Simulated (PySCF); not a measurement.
H₅AsSi, triplet, at the geometry of the source list (a higher spin typed on purpose: for a closed-shell molecule this is an excited state); PBE0/6-31G*, IEF-PCM(acetonitrile) run with PySCF.

Input for PySCF:
```python
from pyscf import gto, scf, dft, solvent

mol = gto.M(
    atom='''
Si   -0.828300    0.081700   -0.090000
As    1.411700   -0.167400   -0.658300
H    -1.659200   -0.687700   -1.026200
H    -1.225100    1.489800   -0.207900
H    -1.181800   -0.359800    1.266700
H     1.636600   -1.228700    0.384600
H     1.846200    0.872100    0.331000
''',
    basis='6-31g*',
    charge=0,
    spin=2,
    verbose=3,
)

mf = dft.UKS(mol)
mf.xc = 'pbe0'
mf = mf.PCM()
mf.with_solvent.method = 'IEF-PCM'
mf.with_solvent.eps = 35.688
mf.with_solvent.lebedev_order = 41
mf.kernel()
mf.analyze()
```

Output, abridged:

```
WARN: PCM is an experimental feature. It is still in testing.
Features and APIs may be changed in the future.

converged SCF energy = -2527.44503317445  <S^2> = 2.0057273  2S+1 = 3.0038158
**** MO energy ****
                             alpha | beta                alpha | beta
MO #1   energy= -426.238919487762  | -426.2367746514    occ= 1 | 1
MO #2   energy= -66.2165234886999  | -66.2135374206827  occ= 1 | 1
MO #3   energy= -54.0297357591489  | -54.028369980146   occ= 1 | 1
MO #4   energy= -48.2808587628381  | -48.2776401918481  occ= 1 | 1
MO #5   energy= -48.2785027251915  | -48.2773474841844  occ= 1 | 1
MO #6   energy= -48.277648918106   | -48.2759430404822  occ= 1 | 1
MO #7   energy= -7.11675197709142  | -7.11263194674338  occ= 1 | 1
MO #8   energy= -5.31088107420287  | -5.30661951180555  occ= 1 | 1
MO #9   energy= -5.16048152819842  | -5.15302728523148  occ= 1 | 1
MO #10  energy= -5.15431514999539  | -5.15203209766751  occ= 1 | 1
MO #11  energy= -5.150889220978    | -5.14746952147565  occ= 1 | 1
MO #12  energy= -3.64676194688232  | -3.64005266770612  occ= 1 | 1
MO #13  energy= -3.64179350183182  | -3.63857301234043  occ= 1 | 1
MO #14  energy= -3.64144773058247  | -3.63763896418555  occ= 1 | 1
MO #15  energy= -1.70115766533449  | -1.69547770485059  occ= 1 | 1
MO #16  energy= -1.70017300143097  | -1.69451601683727  occ= 1 | 1
MO #17  energy= -1.6977101638822   | -1.69153559129644  occ= 1 | 1
MO #18  energy= -1.69322354757757  | -1.69021482307883  occ= 1 | 1
MO #19  energy= -1.69178904877973  | -1.68865129194635  occ= 1 | 1
MO #20  energy= -0.699231098463933 | -0.660815252316886 occ= 1 | 1
MO #21  energy= -0.546340006937385 | -0.523201548275004 occ= 1 | 1
MO #22  energy= -0.407760067841708 | -0.395347264045375 occ= 1 | 1
MO #23  energy= -0.382360318551716 | -0.359994544301374 occ= 1 | 1
MO #24  energy= -0.349856329106243 | -0.343867919882946 occ= 1 | 1
MO #25  energy= -0.347626005238517 | -0.325706171302297 occ= 1 | 1
MO #26  energy= -0.33488533273441  | -0.195134378483816 occ= 1 | 0
MO #27  energy= -0.073296640087765 | 0.0222593309670556 occ= 1 | 0
MO #28  energy= 0.00434397042866141 | 0.0335409549868029 occ= 0 | 0
MO #29  energy= 0.0441539660948473 | 0.0650325378925878 occ= 0 | 0
MO #30  energy= 0.061043697788365  | 0.0815010194654247 occ= 0 | 0
MO #31  energy= 0.0705907054514592 | 0.0907528100888855 occ= 0 | 0
MO #32  energy= 0.129056419932952  | 0.152028759514679  occ= 0 | 0
MO #33  energy= 0.179009943233561  | 0.199217969656104  occ= 0 | 0
MO #34  energy= 0.223217661119597  | 0.23614535161985   occ= 0 | 0
MO #35  energy= 0.22561403980647   | 0.240914501569631  occ= 0 | 0

To work with the spin densities directly, `use mulliken_meta_spin()` only printing them here.

 ** Mulliken spin pop alpha/beta on meta-lowdin orthogonal AOs **
 ** Mulliken Spin Density (per atom)  **
spin density of  0 Si =      0.70624
spin density of  1 As =      1.25905
spin density of  2 H =     -0.02165
spin density of  3 H =     -0.00944
spin density of  4 H =      0.06430
spin density of  5 H =      0.01865
spin density of  6 H =     -0.01714
 ** Mulliken pop alpha/beta on meta-lowdin orthogonal AOs **
 ** Mulliken atomic charges   ( Nelec_alpha | Nelec_beta ) **
charge of  0Si =      0.00143  (     7.35240      6.64617 )
charge of  1As =      0.12415  (    17.06745     15.80840 )
charge of  2H =     -0.07543  (     0.52689      0.54854 )
charge of  3H =     -0.06456  (     0.52756      0.53700 )
charge of  4H =     -0.06161  (     0.56295      0.49865 )
charge of  5H =      0.02687  (     0.49589      0.47724 )
charge of  6H =      0.04914  (     0.46686      0.48400 )
Dipole moment(X, Y, Z, Debye):  2.65830, -0.20171, -0.32174
```
